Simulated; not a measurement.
The aim was a calculation of CH₇Si₂ (SMILES [SiH2]C[SiH3]), doublet, geometry from GFN2-xTB with MP2/6-31G.

Input for the program:
Input:
```yaml
crystal:
  periodic: [false, false, false]
  atoms:
    - {symbol: Si, position_ang: [1.59988694, 0.34736675, 0.04848937]}
    - {symbol: C, position_ang: [0.09882935, -0.73051698, -0.37843236]}
    - {symbol: Si, position_ang: [-1.55306880, 0.00925851, 0.19494587]}
    - {symbol: H, position_ang: [2.87402570, -0.30575813, -0.24574037]}
    - {symbol: H, position_ang: [1.52258239, 1.68412327, -0.53094802]}
    - {symbol: H, position_ang: [0.06994554, -0.88620874, -1.45955576]}
    - {symbol: H, position_ang: [0.22570188, -1.71786266, 0.06658803]}
    - {symbol: H, position_ang: [-2.66919782, -0.85524983, -0.20323662]}
    - {symbol: H, position_ang: [-1.73717387, 1.32711411, -0.41750382]}
    - {symbol: H, position_ang: [-1.53431394, 0.14419024, 1.65289750]}
basis:
  gaussian:
  orbitals: 6-31G
magnetization: {spin_polarized: true, initial_magnetization: 1}
correlation: {method: mp2}
```

What the program printed (banner, timings and long lists left out):

```
Error: YAML parse error: error: line 15 column 11: `gaussian:` is empty; name the basis at `orbitals`, or remove the key
  --> <input>:15:11
   |
13 |     - {symbol: H, position_ang: [-1.53431394, 0.14419024, 1.65289750]}
14 | basis:
15 |   gaussian:
   |           ^ `gaussian:` is empty; name the basis at `orbitals`, or remove the key
16 |   orbitals: 6-31G
17 | magnetization: {spin_polarized: true, initial_magnetization: 1}
   |
```

Q: Find the mistake and give the fix.

A: The block under gaussian lost its indent. The program stops before any SCF cycle: `Error: YAML parse error: error: line 15 column 11: 'gaussian:' is empty; name the basis at 'orbitals', or remove the key`. Mend: indent orbitals under gaussian.
```diff
   gaussian:
-  orbitals: 6-31G
+    orbitals: 6-31G
 magnetization: {spin_polarized: true, initial_magnetization: 1}
```
The mended run converges to -619.81935 Eh.
